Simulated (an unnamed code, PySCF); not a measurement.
Process, species as SMILES: COB(Cl)OC [chloro(dimethoxy)borane] + 5 [H][H] (H2) -> B (BH3) + 2 C (CH4) + Cl (HCl) + 2 O (H2O)
Geometries: B3LYP-D3(BJ)/def2-TZVP minima from the unnamed code, one conformer each, not searched for the lowest. Frequencies are from the unnamed code or PySCF.
Geometry of the first species:
SMILES: O(C)B(Cl)OC
```xyz
12

B     -0.0155    -0.0085    -0.3331
Cl     0.0682     0.0374     1.4650
O     -1.1994    -0.1069    -0.9677
C     -2.4589    -0.1821    -0.3103
O      1.1041     0.0547    -1.0791
C      2.4190     0.1602    -0.5462
H     -3.2184    -0.2534    -1.0860
H     -2.5118    -1.0618     0.3327
H     -2.6379     0.7089     0.2933
H      2.6554    -0.6993     0.0828
H      2.5293     1.0714     0.0435
H      3.1031     0.1901    -1.3917
```

Wanted: energy of full hydrogenation (enthalpy at 298 K, with B3LYP-D3(BJ) rigid-rotor harmonic-oscillator terms), in kcal/mol. Cores are frozen in the correlated levels unless marked. No spin-orbit coupling. No relativistic terms. CBS(X,Y): correlation extrapolated as X^-3; Hartree-Fock from the larger set.

| level | program | energy of full hydrogenation (kcal/mol) |
|---|---|---|
| SVWN5/def2-TZVPD | unnamed code | 39.8 |
| r2SCANh/def2-TZVPD | unnamed code | [?] |
| SCS-MP2/STO-3G | unnamed code | 111.9 |
| SCS-MP2/6-31G | unnamed code | 39.0 |
| CCSD(T)/CBS(cc-pV(T+d)Z,cc-pV(Q+d)Z) | unnamed code | 28.9 |

**Question.** What belongs in the gaps?

**Answer.** 
- r2SCANh/def2-TZVPD, energy of full hydrogenation (kcal/mol): 33.3
